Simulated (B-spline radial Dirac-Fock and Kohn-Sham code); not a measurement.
## X-ray form factors of californium in several charge states

The computed values come from a radial atomic solver: Dirac-Fock orbitals of the configuration average with a finite nucleus.

Configurations: Cf⁶⁵⁺ [Ar] 3d10 4s2 4p3; Cf⁶⁶⁺ [Ar] 3d10 4s2 4p2; Cf⁶⁷⁺ [Ar] 3d10 4s2 4p1. The first column is f₀ of Cf⁶⁵⁺, the others are differences from it.

```
s (Å⁻¹)   Cf⁶⁵⁺  Δ Cf⁶⁶⁺  Δ Cf⁶⁷⁺
      0  33.000   -1.000   -2.000
    0.1  32.943   -0.994   -1.987
    0.2  32.771   -0.974   -1.949
    0.3  32.489   -0.943   -1.887
    0.4  32.102   -0.900   -1.802
    0.5  31.618   -0.848   -1.698
    0.7  30.393   -0.721   -1.445
    0.9  28.898   -0.575   -1.155
    1.1  27.227   -0.427   -0.860
    1.4  24.582   -0.229   -0.463
```
